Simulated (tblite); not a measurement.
Compound: C7H6O2.
Bonds: O1–C2 (double), C2–C3, C3–C4 (double), C4–C5, C5–C6 (double), C6–O7, C6–C8, C8–C9 (double), C2–C9. Hydrogens: H10 on C3; H11 on C4; H12 on C5; H13 on O7; H14 on C8; H15 on C9.

The geometry is computed with GFN2-xTB (gas phase).

Q: What internal coordinates does the optimisation give?

A: 
```json
{"bond": "O1=C2", "length (Å)": "1.227", "order": "double"}
{"bond": "C2–C3", "length (Å)": "1.453", "order": "aromatic"}
{"bond": "C3–C4", "length (Å)": "1.355", "order": "aromatic"}
{"bond": "C4–C5", "length (Å)": "1.411", "order": "aromatic"}
{"bond": "C5–C6", "length (Å)": "1.367", "order": "aromatic"}
{"bond": "C6–O7", "length (Å)": "1.357", "order": "single"}
{"bond": "C6–C8", "length (Å)": "1.428", "order": "aromatic"}
{"bond": "C8–C9", "length (Å)": "1.348", "order": "aromatic"}
{"bond": "C2–C9", "length (Å)": "1.464", "order": "aromatic"}
{"bond": "C3–H10", "length (Å)": "1.084", "order": "single"}
{"bond": "C4–H11", "length (Å)": "1.084", "order": "single"}
{"bond": "C5–H12", "length (Å)": "1.082", "order": "single"}
{"bond": "O7–H13", "length (Å)": "0.966", "order": "single"}
{"bond": "C8–H14", "length (Å)": "1.088", "order": "single"}
{"bond": "C9–H15", "length (Å)": "1.084", "order": "single"}
```

Orders are formal, as drawn. A selection of angles:
```json
{"angle": "O1–C2–C3", "degrees": "120.0"}
{"angle": "O1–C2–C9", "degrees": "118.8"}
{"angle": "C3–C2–C9", "degrees": "121.2"}
{"angle": "C2–C3–C4", "degrees": "131.0"}
{"angle": "C3–C4–C5", "degrees": "130.4"}
{"angle": "C4–C5–C6", "degrees": "128.6"}
{"angle": "C5–C6–O7", "degrees": "115.4"}
{"angle": "C5–C6–C8", "degrees": "127.0"}
{"angle": "O7–C6–C8", "degrees": "117.6"}
{"angle": "C6–C8–C9", "degrees": "129.9"}
{"angle": "C2–C9–C8", "degrees": "131.9"}
{"angle": "H13–O7–C6", "degrees": "111.1"}
```

Dihedral angles: H13–O7–C6–C5 180° (antiperiplanar).

The 9 heavy atoms lie in one plane (0.000 Å rms). The 7-membered ring C2–C3–C4–C5–C6–C8–C9 has internal angles of 121.2° to 131.9° (sum 900°, against 900° for a flat polygon); it is planar, 0.00 Å rms from its mean plane, widest ring torsion 0°. Of the pairs four or more bonds apart, H13···H14 is among the closest relative to their van der Waals radii: 2.08 Å, 87 % of the sum of Bondi's values. The 7 C–C bonds span 1.348 Å (C8–C9, drawn aromatic) to 1.464 Å (C2–C9, drawn aromatic), a spread of 0.116 Å. The 2 C–O bonds span 1.227 Å (O1=C2, drawn double) to 1.357 Å (C6–O7, drawn single), a spread of 0.130 Å. O7 (oxygen bonded to C and H) is bent (angle 111.1°).

Point group: Cs (every atom within 0.08 Å of its image). Its GFN2-xTB frequencies are all real (lowest 44 cm⁻¹). The numbers are those of one conformer (C5–C6–O7–H 180°).

Wall times with 15 atoms in the input: GFN2-xTB geometry optimisation, 0.1 s; GFN2-xTB harmonic vibrations run, 0.36 s. They ran on one thread of Arm Neoverse V2. This isn't a like-for-like benchmark. The hosts were shared with other jobs.
